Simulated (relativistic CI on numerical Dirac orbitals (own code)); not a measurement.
## Energy levels of Ac61+

Computed by Dirac-Coulomb-Breit CI, separate exchange-only KLI orbitals for each configuration, model QED (radiative potential, 1s self-energy scaled to tabulated hydrogen-like ionisation energies), unscaled Slater integrals (own radial code, finite nucleus).

Configurations in the expansion (outside the closed core [Ne]): 3s2.3p6.3d10, 3s2.3p6.3d9.4s, 3s2.3p6.3d9.4p, 3s2.3p6.3d9.4d, 3s2.3p5.3d10.4s, 3s2.3p6.3d9.4f, 3s2.3p5.3d10.4p, 3s2.3p6.3d8.4s2, 3s2.3p5.3d10.4d, 3s2.3p6.3d8.4s.4p, 3s.3p6.3d10.4s, 3s2.3p6.3d9.5s, 3s2.3p5.3d10.4f, 3s2.3p6.3d8.4p2, 3s2.3p6.3d8.4s.4d, 3s2.3p6.3d9.5p. Levels of other configurations are missing.

```csv
No.,Configuration,Term,J,E (10³ cm⁻¹),%,Landé g
1,3s2.3p6.3d10,1S,0,0.0,100,
2,3s2.3p6.3d9.4s,3D,3,20105.7,100,1.318
3,3s2.3p6.3d9.4s,1D,2,20126.2,59,1.051
4,3s2.3p6.3d9.4p,3P°,2,21202.0,50,1.280
5,3s2.3p6.3d9.4p,3F°,3,21212.1,45,1.093
6,3s2.3p6.3d9.4s,3D,1,21409.9,100,0.479
7,3s2.3p6.3d9.4s,3D,2,21422.0,59,1.081
8,3s2.3p6.3d9.4p,3F°,2,22503.3,76,0.747
9,3s2.3p6.3d9.4p,3D°,1,22542.3,50,0.824
10,3s2.3p6.3d9.4p,3F°,4,23411.4,100,1.237
11,3s2.3p6.3d9.4p,1D°,2,23430.4,48,1.190
12,3s2.3p6.3d9.4p,1P°,1,23442.8,61,1.095
13,3s2.3p6.3d9.4p,3D°,3,23466.2,72,1.226
14,3s2.3p6.3d9.4p,3P°,0,24684.0,100,
15,3s2.3p6.3d9.4p,3P°,1,24726.4,50,1.024
16,3s2.3p6.3d9.4p,3F°,3,24730.5,53,1.054
17,3s2.3p6.3d9.4p,3D°,2,24757.2,53,1.053
18,3s2.3p6.3d9.4d,3P,1,24954.5,47,1.550
19,3s2.3p6.3d9.4d,3G,4,25005.5,51,1.033
20,3s2.3p6.3d9.4d,3D,2,25021.4,50,1.173
21,3s2.3p6.3d9.4d,3F,3,25047.8,49,1.074
22,3s2.3p5.3d10.4s,3P°,2,25432.1,99,1.483
23,3s2.3p6.3d9.4d,1P,1,25434.3,57,1.147
24,3s2.3p6.3d9.4d,3G,5,25451.8,100,1.188
25,3s2.3p5.3d10.4s,1P°,1,25468.0,66,1.149
26,3s2.3p6.3d9.4d,3D,3,25496.0,61,1.183
27,3s2.3p6.3d9.4d,1D,2,25509.5,48,1.175
28,3s2.3p6.3d9.4d,3F,4,25515.7,81,1.190
29,3s2.3p6.3d9.4d,3P,0,25744.4,77,
30,3s2.3p6.3d9.4d,3D,1,26296.6,53,0.817
31,3s2.3p6.3d9.4d,3G,3,26302.2,83,0.784
32,3s2.3p6.3d9.4d,3F,2,26360.4,65,0.793
33,3s2.3p5.3d10.4p,3P,1,26534.8,47,1.476
34,3s2.3p5.3d10.4p,3D,2,26543.9,48,1.144
35,3s2.3p6.3d9.4d,1S,0,26721.9,76,
36,3s2.3p6.3d9.4d,3P,1,26745.7,49,1.457
37,3s2.3p6.3d9.4d,3G,4,26772.6,49,1.039
38,3s2.3p6.3d9.4d,3D,2,26794.8,50,1.147
39,3s2.3p6.3d9.4d,3F,3,26812.9,51,1.074
40,3s2.3p6.3d9.4f,3P°,0,27033.4,100,
41,3s2.3p6.3d9.4f,3P°,1,27070.6,69,1.184
42,3s2.3p6.3d9.4f,3H°,5,27107.0,52,1.013
43,3s2.3p6.3d9.4f,3D°,2,27124.9,56,1.083
44,3s2.3p6.3d9.4f,3F°,3,27157.0,55,1.056
45,3s2.3p6.3d9.4f,3G°,4,27166.0,51,1.021
46,3s2.3p6.3d9.4f,3H°,6,27227.4,100,1.156
47,3s2.3p6.3d9.4f,1D°,2,27243.6,55,1.082
48,3s2.3p6.3d9.4f,3F°,4,27292.2,64,1.146
49,3s2.3p6.3d9.4f,3G°,5,27308.5,83,1.156
50,3s2.3p6.3d9.4f,1F°,3,27315.3,49,1.111
51,3s2.3p6.3d9.4f,3D°,1,27507.0,44,0.883
52,3s2.3p6.3d9.4f,3H°,4,28407.7,85,0.821
53,3s2.3p6.3d9.4f,3F°,2,28433.9,47,0.896
54,3s2.3p6.3d9.4f,3G°,3,28489.1,70,0.822
55,3s2.3p6.3d9.4f,3P°,2,28529.8,44,1.244
56,3s2.3p6.3d9.4f,3H°,5,28560.0,46,1.031
57,3s2.3p6.3d9.4f,3F°,3,28595.7,41,1.138
58,3s2.3p6.3d9.4f,3G°,4,28609.7,46,1.068
59,3s2.3p6.3d9.4f,1P°,1,28686.2,63,0.926
60,3s2.3p5.3d10.4p,3D,3,28733.6,100,1.320
61,3s2.3p5.3d10.4p,1P,1,28734.3,56,1.311
62,3s2.3p5.3d10.4p,3P,2,28787.8,67,1.321
63,3s2.3p5.3d10.4p,1S,0,29009.2,62,
64,3s2.3p5.3d10.4d,3P°,0,30287.6,100,
65,3s2.3p5.3d10.4d,3P°,1,30331.2,60,1.104
66,3s2.3p5.3d10.4d,3F°,3,30335.2,53,1.051
67,3s2.3p5.3d10.4d,3D°,2,30370.2,54,1.062
68,3s2.3p5.3d10.4d,3F°,4,30784.4,100,1.238
69,3s2.3p5.3d10.4d,1D°,2,30808.6,48,1.196
70,3s2.3p5.3d10.4d,1P°,1,30810.2,63,1.053
```

Energies count from the lowest computed level; ° marks odd parity.

The mean weight of the leading LS term, summed over parents, in these 70 levels is 64 %, and that of the leading jj configuration (from the same eigenvectors) 99 %, so jj coupling describes them better and the LS labels are nominal.

At this charge energies of transitions that change n are usually good to better than 1 %, and those within a shell (Δn = 0) to a few per cent.

LS names give the leading component of a level, which can be under half, so a name can repeat, a term be missing and a line seem to break the LS rules.

Run time: the calculation behind this took 1.5 s (wall time) on one thread (processor not recorded).
